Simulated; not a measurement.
Input:

Input:
```yaml
crystal:
  periodic: [false, false, false]
  atoms:
    - {symbol: Ga, position_ang: [0.67445389, 0.09739084, 0.18830368]}
    - {symbol: H, position_ang: [-0.09476871, -1.58323972, -0.05365356]}
    - {symbol: H, position_ang: [-0.58824652, 1.40919573, -0.18026747]}
basis:
  gaussian:
    orbitals: def2-TZVP
hamiltonian:
  xc: b3lyp
  dispersion: d3bj
total_charge: -1
relax: {f_tol: 0.002, max_steps: 150}
```

### Question
What final total energy does it print?

### Answer
-1926.08319 Eh (B3LYP-D3(BJ)/def2-TZVP). The basis has 60 functions.
